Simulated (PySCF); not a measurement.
In(NMe3)H3, C₃H₁₂InN.
Geometry (PBE0-D3(BJ)/def2-SVP, Å), atoms numbered from 1 in this order:
```xyz
17
C3H12InN angstrom
In     0.129    0.025   -2.173
N     -0.017   -0.003    0.227
C      0.606    1.219    0.725
C     -1.428   -0.058    0.595
C      0.695   -1.184    0.705
H      0.574    1.266    1.831
H      0.080    2.095    0.319
H      1.654    1.262    0.397
H     -1.953    0.813    0.181
H     -1.884   -0.967    0.178
H     -1.557   -0.065    1.695
H      0.236   -2.089    0.284
H      1.743   -1.144    0.377
H      0.669   -1.250    1.810
H      1.870    0.137   -2.253
H     -0.818    1.472   -2.405
H     -0.626   -1.528   -2.432
```

The closed-shell ground state was solved at several levels (PySCF, density fitting, gas phase). Atoms past krypton carry effective core potentials; spin–orbit coupling is left out.

```tsv
level	basis functions	total energy (Eh)	HOMO (eV)	LUMO (eV)	gap (eV)	dipole (D)
CAM-B3LYP/def2-SVPD	208	-366.1436	-8.66	0.70	9.36	4.29
PBE0/pcSseg-1 (def2-TZVP on In)	178	-366.1511	-7.29	-0.01	7.28	4.29
```

Task: What might KT2/pcSseg-1 (def2-TZVP on In) (178 basis functions) give for the same quantities?

Result: Total energy -370.4542 Eh, HOMO -6.18 eV, LUMO -0.88 eV, gap 5.30 eV, dipole 4.22 D.

Task: Over all these levels, which gives the widest orbital gap and which the narrowest?

Result: CAM-B3LYP/def2-SVPD (range-separated hybrid) has the widest, 9.36 eV, and KT2/pcSseg-1 (def2-TZVP on In) (GGA) the narrowest, 5.30 eV. Functional and basis both differ between the two, so the spread mixes both effects.

Task: How far do the dipole and the HOMO energy spread over the levels?

Result: The dipole runs from 4.22 to 4.29 D (mean 4.27 D) and the HOMO from -8.66 to -6.18 eV.

Wall times with 17 atoms in the input: PBE0/pcSseg-1 In:def2-TZVP NMR shielding, 44 s; KT2/pcSseg-1 In:def2-TZVP NMR shielding, 53 s; TDDFT CAM-B3LYP/def2-SVPD, 79 s. They ran on one thread of Arm Neoverse N1. Each time covers all that its run computed. The hosts were shared with other jobs, which can slow a run.
